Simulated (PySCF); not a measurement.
Finite-field polarisability of V(2+) (vanadium, charge +2)

[Ar] 3d3, high-spin 4F determinant. Calculation: PySCF 2.14, in aug-cc-pVDZ-DK; the spin-free X2C one-electron Hamiltonian (Gaussian nucleus). Frozen: [Ar]. Energy changes in a uniform field (μhartree):

| axis | F (au) | HF | MP2 | CCSD | CCSD(T) |
| --- | --- | --- | --- | --- | --- |
| x | 0.0072 | -99.159 | -102.870 | -104.801 | -104.916 |
| x | 0.0144 | -396.800 | -411.667 | -419.408 | -419.871 |
| y | 0.0072 | -99.159 | -102.870 | -104.801 | -104.916 |
| y | 0.0144 | -396.800 | -411.667 | -419.408 | -419.871 |
| z | 0.0072 | -99.159 | -102.870 | -104.801 | -104.916 |
| z | 0.0144 | -396.800 | -411.667 | -419.408 | -419.871 |

Q: Derive α along x at CCSD(T) from the two fields.

A: With ΔE = −αF²/2 − γF⁴/24, α = −(16 ΔE(F) − ΔE(2F))/(6F²) = 4.047 bohr³.

Q: And the mean polarisability at each level?

A: HF 3.825, MP2 3.968, CCSD 4.043, CCSD(T) 4.047 bohr³.

A double-zeta set is small for polarisabilities.
